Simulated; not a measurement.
Consider the cleavage of the Si–B bond: `CB[Si](F)(F)F` + CH₃OH → `CO[Si](F)(F)F` + `BC`.

Gas-phase electronic energies from the program, PBE0-D4/def2-TZVP geometries. CCSD(T)/CBS adds triple-zeta CCSD(T) − MP2 to the extrapolated MP2 energy (def2 sets, frozen cores). This one scheme is used for every species. DFT in def2-TZVPP. Each species was taken in one conformer, which may not be the lowest.

CCSD(T)/CBS gives -133.2 kJ/mol.

Question: Another level gave -136.3 kJ/mol. Which?
A. PBE0-D4/def2-TZVPP
B. MP2/def2-TZVPP
C. r2SCAN0-D4/def2-TZVPP
D. revPBE-D4/def2-TZVPP

Answer: C. r2SCAN0-D4 -136.3, revPBE-D4 -108.3, PBE0-D4 -118.5, MP2/def2-TZVPP -140.4 kJ/mol.

Question: What do rigid-rotor, harmonic-oscillator terms from PBE0-D4/def2-TZVP frequencies (298.15 K, 1 bar) make of the CCSD(T)/CBS value? (Estimate.)

Answer: the program gave: ΔZPE = -3.8 kJ/mol, ΔH = -137.4 kJ/mol, ΔS = -5 J/(mol·K), ΔG = -135.9 kJ/mol. Modes under 50 cm⁻¹ make the entropy rough.

Largest T1 diagnostic among the species: 0.012.

In def2-TZVPP, CCSD(T) changes the Hartree–Fock value by +22.8 kJ/mol (the triples alone add +2.9 kJ/mol) and MP2 changes it by +17.1 kJ/mol. At CCSD(T), def2-SVP lies +10.1 kJ/mol from the extrapolated value and def2-TZVPP −1.5 kJ/mol.

CCSD(T)/CBS has its own doubt, a few kJ/mol and more with outer-core shells, so smaller differences from it don't rank the levels.

Wall times of runs on species here (6 to 10 atoms): revPBE-D4/def2-TZVPP single point (4 runs), 1.1 to 1.9 s each; PBE-D4/def2-TZVPP single point (4 runs), 1.4 to 2.4 s each; PBE0-D4/def2-TZVP relaxation (4 runs), 6 to 56 s each; PBE0-D4/def2-TZVP vibrational analysis (4 runs), 29 s to 2.2 min each. They ran on 2 to 4 threads of Intel Xeon Platinum 8488C (where recorded). Some hosts were shared, and the program was a development build.
